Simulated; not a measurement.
Species: Os3+. Configuration: [Xe] 4f14 5d5 (the NIST ground configuration). Method: Dirac Kohn-Sham, LDA (Slater exchange, Perdew-Wang correlation), spin-unpolarised, spherical densities, finite nucleus; open shells are shared between the two j in proportion to 2j + 1; Fermi nuclear charge, rms radius 5.4126 fm; computed with a radial shooting solver on a logarithmic mesh with Libxc functionals.

Normalised radial functions P(r) = r R(r) (large component), r in bohr:

```
   r/bohr * 5d3/2, o 6p1/2 (the largest magnitude, 0.875, reaches the edge; | marks zero, & curves that meet)
 0.002217                             &
 0.002581                             &
 0.003005                             &
  0.00347                             &
  0.00404                             &
 0.004703                             *o
 0.005475                             *o
 0.006374                             *o
 0.007421                             *o
 0.008639                             *o
 0.009977                             *o
  0.01161                             * o
  0.01352                             * o
  0.01574                             * o
  0.01832                             * o
  0.02133                             |* o
  0.02483                             |* o
  0.02868                             |* o
  0.03339                             | *o
  0.03887                             |  &
  0.04525                             |  &
  0.05268                             | o *
  0.06133                             |o   *
   0.0714                             o      *
  0.08245                           o |       *
  0.09599                          o  |       *
   0.1117                         o   |       *
   0.1301                        o    |       *
   0.1514                         o   |     *
   0.1763                          o  |  *
   0.2053                            *o
    0.237                        *    | o
    0.276                    *        |    o
   0.3213                 *           |      o
    0.374                *            |     o
   0.4354                  *          |   o
   0.5069                      *      o
   0.5901                        o    *
   0.6815                    o        |      *
   0.7933                  o          |             *
   0.9236                  o          |                    *
    1.075                      o      |                        *
    1.252                           o |                          *
    1.457                             |    o                    *
    1.696                             |           o           *
    1.959                             |                o  *
    2.281                             |               *    o
    2.655                             |          *          o
    3.091                             |      *            o
    3.598                             |   *          o
    4.189                             | *        o
    4.877                             |*    o
    5.632                             *  o
    6.557                             *o
    7.633                             &
    8.886                             &
```

5d3/2: eigenvalue -36.049 eV, 2 radial nodes at r = 0.201, 0.593 bohr, <r> = 1.58 bohr, 90 % of the charge inside 2.40 bohr. 6p1/2 (empty): eigenvalue -23.557 eV, 4 radial nodes at r = 0.0707, 0.209, 0.507, 1.31 bohr, <r> = 2.81 bohr, 90 % of the charge inside 4.02 bohr.

Timing: the calculation behind this needed 0.24 s on one thread (processor not recorded).
